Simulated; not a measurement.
Species: Mt I. Configuration: [Rn] 5f14 6d7 7s2 (a chosen configuration; the ground configuration is not known). Calculated with a radial shooting solver on a logarithmic mesh with Libxc functionals: scalar-relativistic Kohn-Sham, LDA (Slater exchange, Perdew-Wang correlation), spin-polarised, spherical densities, finite nucleus; open shells are filled with parallel spins first (spin-orbit coupling, left out, can overturn this in heavy ions); Fermi nuclear charge, rms radius 6.02 fm (estimated from 0.836 A^(1/3) + 0.57 fm).

X-ray form factor f0, the Fourier transform of the density (f0(0) = 109):

| sin(theta)/lambda (1/angstrom) | f0 (electrons) |
|---|---|
| 0.05 | 107.549 |
| 0.1 | 103.747 |
| 0.15 | 98.729 |
| 0.2 | 93.407 |
| 0.25 | 88.231 |
| 0.3 | 83.349 |
| 0.4 | 74.546 |
| 0.5 | 66.970 |
| 0.6 | 60.522 |
| 0.8 | 50.439 |
| 1 | 43.137 |
| 1.25 | 36.528 |
| 1.5 | 31.519 |
| 2 | 23.693 |

Cost: the run behind this needed 0.4 s (wall time) on one thread (processor not recorded).
